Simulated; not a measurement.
Species: CH₆O₄Si, net charge 0, singlet state. 
Structure (B3LYP-D3(BJ)/def2-TZVP minimum search):
```
Si
O 1 1.6271
C 2 1.4221 1 124.75
H 3 1.0895 2 107.89 1 173.89
H 3 1.0920 4 109.19 2 120.76
H 3 1.0932 4 108.86 5 118.89
O 1 1.6353 2 106.66 3 -48.82
H 7 0.9601 1 117.40 2 160.97
O 1 1.6356 2 106.72 3 -172.55
H 9 0.9604 1 117.18 2 36.87
O 1 1.6374 2 115.32 3 69.05
H 11 0.9605 1 117.00 2 81.72
```
Charge 0, spin multiplicity 1.

Computed values are from the program. Cores are frozen in the correlated levels unless marked. UHF or UKS for open shells. Spin-orbit coupling is left out. No relativistic terms. Basis-set limits of correlation are two-point, X^-3; Hartree-Fock from the larger set. [CCSD(T)-MP2]/basis is that difference in the basis named.

```yaml
atomisation energy De: 1186.8 kcal/mol at RI-MP2/CBS(cc-pV(T+d)Z,cc-pV(Q+d)Z)+[CCSD(T)-MP2]/cc-pV(T+d)Z
total_energy: -631.6419 Eh at RI-MP2/CBS(cc-pV(T+d)Z,cc-pV(Q+d)Z)+[CCSD(T)-MP2]/cc-pV(T+d)Z
dipole_moment: 0.36 D at CCSD(T)/aug-cc-pV(D+d)Z
T1 diagnostic: 0.011 at CCSD/cc-pV(T+d)Z
```
